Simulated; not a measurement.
A set of 12 reactions (substitution), with CCSD(T)/CBS values in kJ/mol:

```json
{"reaction": "`C#C[SeH]` + `O[SiH2]F` → `C#CO[SiH2]F` + H₂Se", "ΔE": "65.4"}
{"reaction": "`[CH3][GeH2][C]#CF` + `CNCO` → `CNCOC` + `FC#[C][GeH3]`", "ΔE": "74.2"}
{"reaction": "`CCCSC` + `O[SiH2]S` → `CO[SiH2]S` + `CCSC`", "ΔE": "63.5"}
{"reaction": "`CCCSC` + `C[NH][AlH][F]` → `C[N](C)[AlH][F]` + `CCCS`", "ΔE": "24.2"}
{"reaction": "`CBC1[SiH2][SiH2]1` + `[OH][Sc]([Cl])[Cl]` → `C[O][Sc]([Cl])[Cl]` + `BC1[SiH2][SiH2]1`", "ΔE": "92.4"}
{"reaction": "`C=NC(=C)F` + H₂S → `C=C(F)S` + `C=N`", "ΔE": "35.2"}
{"reaction": "`CC(C)(C)[NH][Zr]([F])([F])[F]` + `[OH][Ge][F]` → `CC(C)(C)[O][Ge][F]` + `[NH2][Zr]([F])([F])[F]`", "ΔE": "17.7"}
{"reaction": "`C[Se][GaH2]` + `C=C=CO` → `C=C=COC` + `[GaH2][SeH]`", "ΔE": "30.3"}
{"reaction": "`CC1CCC1` + `C1NCS1` → `CN1CSC1` + `C1CCC1`", "ΔE": "18.9"}
{"reaction": "`NC(F)[SiH3]` + `O[SiH2]F` → `NC(F)O[SiH2]F` + SiH₄", "ΔE": "16.7"}
{"reaction": "`CC(C)(C)C[SiH3]` + `[CH3][Nb](=[NH])([F])[Cl]` → `CC(C)(C)[N]=[Nb]([CH3])([F])[Cl]` + `C[SiH3]`", "ΔE": "-31.5"}
{"reaction": "`CC(C)(C)C[SiH3]` + CH₃OH → `COC(C)(C)C` + `C[SiH3]`", "ΔE": "9.5"}
```

Program: an electronic-structure code. Geometries: PBE0-D4/def2-TZVP. ΔE: electronic, gas phase. CCSD(T)/CBS adds triple-zeta CCSD(T) − MP2 to the extrapolated MP2 energy (def2 sets, frozen cores). This one scheme is used for every species. Functionals use def2-TZVPP. B3LYP here is the variant with VWN-RPA as its local correlation; programs differ in this. def2 core potentials past Kr. For Ga, Ge, Nb, Sc, Se, Zr outer-core shells are correlated without core-valence functions, which leaves a few kJ/mol of doubt a bond. Scalar relativity is left out up to krypton. One conformer a species, not always the lowest.

(1) Give the mean, mean absolute and largest difference (level minus CCSD(T)/CBS, kJ/mol) for: r2SCAN-D4, PBE0-D4, B3LYP-D4, ωB97M-V, r2SCAN, B3LYP, HF/def2-TZVPP, MP2/def2-TZVPP, SCS-MP2/def2-TZVPP, CCSD/def2-TZVPP, HF/def2-QZVPP, MP2/def2-QZVPP, SCS-MP2/def2-QZVPP, MP2/CBS(def2). (An estimate is asked.)

The largest T1 diagnostic in the set is 0.020, for `[CH3][Nb](=[NH])([F])[Cl]` (customary mark 0.02).

CCSD(T)/CBS is a level of theory with its own doubt, and the functionals carry their triple-zeta basis error, so these figures describe this set and don't rank the functionals.

## Answers

(1) The program gave:
| level | mean | mean absolute | largest |
| --- | --- | --- | --- |
| r2SCAN-D4 | -3.9 | 4.8 | -10.1 |
| PBE0-D4 | -2.1 | 3.0 | -11.3 |
| B3LYP-D4 | -5.6 | 6.3 | -11.7 |
| ωB97M-V | -2.4 | 3.8 | -8.2 |
| r2SCAN | -4.0 | 5.0 | -11.6 |
| B3LYP | -6.8 | 7.5 | -15.4 |
| HF/def2-TZVPP | -9.8 | 10.9 | -21.6 |
| MP2/def2-TZVPP | 0.8 | 4.5 | -16.8 |
| SCS-MP2/def2-TZVPP | -2.3 | 3.6 | -14.2 |
| CCSD/def2-TZVPP | -2.2 | 2.6 | -8.1 |
| HF/def2-QZVPP | -9.9 | 11.0 | -21.1 |
| MP2/def2-QZVPP | 1.8 | 4.8 | -15.5 |
| SCS-MP2/def2-QZVPP | -1.2 | 2.5 | -12.9 |
| MP2/CBS(def2) | 2.7 | 5.6 | -14.8 |

Wall times of runs on species here (3 to 21 atoms): PBE0-D4/def2-TZVPP single point (44 runs), 0.25 to 12 s each on 2 to 6 threads, plus one NVIDIA H100 GPU for 5 of the runs; r2SCAN-D4/def2-TZVPP single point (44 runs), 0.45 to 18 s each on 2 to 6 threads, plus one NVIDIA H100 GPU for 5 of the runs; wB97M-V/def2-TZVPP single point (44 runs), 0.7 to 35 s each on 2 to 6 threads, plus one NVIDIA H100 GPU for 5 of the runs; CCSD(T)/def2-QZVPP single point (6 runs), 7.5 to 87 s each on 2 threads, plus one NVIDIA H100 GPU for one of the runs; PBE0-D4/def2-TZVP relaxation (44 runs), 0.6 s to 2.6 min each on 2 to 6 threads, plus one NVIDIA H100 GPU for 6 of the runs; PBE0-D4/def2-TZVP vibrational analysis (35 runs), 2.9 s to 4.7 min each on 2 to 4 threads, plus one NVIDIA H100 GPU for 2 of the runs. They ran on various AMD EPYC, Arm Neoverse and Intel Xeon processors (where recorded). Some hosts and some GPUs were shared, and the program was a development build.
